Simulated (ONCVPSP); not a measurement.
## francium, ONCV: configuration errors across variants

* Element: Fr (Z = 87)
* Generator: ONCVPSP 4.0.1
* Type: optimised norm-conserving Vanderbilt (ONCV)
* Functional: PBEsol
* Relativity: fully relativistic
* Frozen core: [Xe] 4f14 5d10
* Valence charge: 9
* Reference configuration: 6s2 6p6 6d1
* Partial waves: 6s: rc 2.10 bohr, ncon 4, nbas 9, qcut 3.9 1/bohr, 2 projectors, debl 1.9 Ha; 6p: rc 3.30 bohr, ncon 4, nbas 8, qcut 4.1 1/bohr, 2 projectors, debl 1.9 Ha; 6d: rc 4.00 bohr, ncon 3, nbas 7, qcut 2.4 1/bohr, 2 projectors, debl 1.7 Ha
* Local potential: polynomial inside 1.80 bohr (lpopt 5, dvloc0 3 Ha)
* Core correction: Teter function, fcfact 5.5, rcfact 1.5

Open shells are filled in proportion to 2j + 1.

All-electron excitation energies from the reference (eV): (1) 6s2 6p6 6d0 7s1 -1.920; (2) 6s2 6p6 6d0 2.052; (3) 6s2 6p6 6d0 7s0.5 -0.397; (4) 6s2 6p6 6d0 7p1 -0.344.

3 further variants failed, have other tests or another functional or relativity, and are left out.

A true bound ghost makes a file unfit for plane-wave use even where its test errors are small: the radial tests pick states by their node count and pass the ghost by.

Errors AE − PS in meV (a dash: test not solved or not reliable):

```csv
change,(1),(2),(3),(4),bound ghosts,GHOST(+) flags above zero
base,-0.7,-0.5,-0.4,+0.7,none,"s, d5/2, d3/2"
d: rc 4.6,-1.2,+1.5,+0.1,+2.2,none,"s, d5/2, d3/2"
"local potential polynomial inside 1.40 bohr (lpopt 3, dvloc0 3 Ha)",-0.5,-0.5,-0.2,+1.0,d3/2,"s, p3/2, d5/2, p1/2"
```

**Question.** Give the same row for: core correction Teter function, fcfact 4.7, rcfact 1.5.

**Answer.** -0.6, -0.4, -0.3, +0.8; bound ghosts: none; GHOST(+) flags above zero: s, d5/2, d3/2.

Timing: 4 timed runs behind this took 8.9 to 9.2 s of wall time each, on one thread (processor not recorded).
